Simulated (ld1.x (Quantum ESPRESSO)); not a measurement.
Before and after: TM potential for polonium

polonium, norm-conserving Troullier–Martins (Kleinman–Bylander form), made with ld1.x (Quantum ESPRESSO) 7.5 (revPBE, fully relativistic). Core [Xe] 4f14 5d10, reference 6s2 6p2 (charge +2). Waves: 6s (bound): rc 1.40 bohr; 6p (bound): rc 2.35 bohr; 6d channel at -0.05 Ry: rc 1.80 bohr. Local part: all-electron potential smoothed inside 1.25 bohr (lloc = -1). Core correction: Bessel-smoothed model core inside 0.85 bohr.

Open shells are filled in proportion to 2j + 1 (rel_dist='average').

Change: functional PBEsol.

Cutoffs: the cutoffs (Ry, on a coarse ladder) from which the occupation-weighted sum of valence levels, in a spherical-Bessel basis at the reference potential, stays within 10 and 1 mRy of its value at 400 Ry; they do not see the model core or the augmentation charge, which bear on the density cutoff. Errors are all-electron minus pseudo energies relative to the spin-unpolarised reference configuration.

Q: Predict the effect on cutoff, ghosts and configuration errors.

A: The potential gets neither clearly harder nor softer (70 Ry and 180 Ry → 70 Ry and 180 Ry); both files keep a bound ghost (d, p, s); the errors of the 7 common tests hardly move.

```csv
quantity,base,changed
"cutoff, loose",70 Ry,70 Ry
"cutoff, tight",180 Ry,180 Ry
bound ghosts,"d3/2, d5/2, s, p3/2, p1/2","d3/2, d5/2, s, p3/2, p1/2"
"error for 6s2 6p4, meV [ΔE -26.44 → -26.68 eV]",-37,-35
"error for 6s2 6p3, meV [ΔE -17.12 → -17.25 eV]",-15,-14
"error for 6s2 6p1, meV [ΔE 25.64 → 25.81 eV]",-34,-32
"error for 6s0 6p6, meV [ΔE -3.84 → -3.97 eV]",-156,-145
"error for 6s1 6p5, meV [ΔE -15.29 → -15.48 eV]",-47,-41
"error for 6s2 6p4.3, meV [ΔE -27.86 → -28.12 eV]",-42,-39
"error for 6s2 6p0, meV [ΔE 60.37 → 60.71 eV]",-185,-177
s: phases at 2.56 bohr within 0.05 rad from the reference energy up to (Ry; the scan ends near 5),0.5,0.6
p1/2: phases at 2.56 bohr within 0.05 rad from the reference energy up to (Ry; the scan ends near 5),2.0,2.0
p3/2: phases at 2.56 bohr within 0.05 rad from the reference energy up to (Ry; the scan ends near 5),1.8,1.8
d3/2: phases at 2.56 bohr within 0.05 rad from the reference energy up to (Ry; the scan ends near 5),3.5,3.4
d5/2: phases at 2.56 bohr within 0.05 rad from the reference energy up to (Ry; the scan ends near 5),0.8,0.7
```

 A true bound ghost makes a file unfit for plane-wave use even where its test errors are small: the radial tests pick states by their node count and pass the ghost by.

The phases are scanned on a grid, which can step over a narrow ghost, so a range of agreement may be shorter than given.

Timing: of two timed runs behind this, the shorter took 2 s of wall time and the longer 2.1 s, on one thread (processor not recorded).
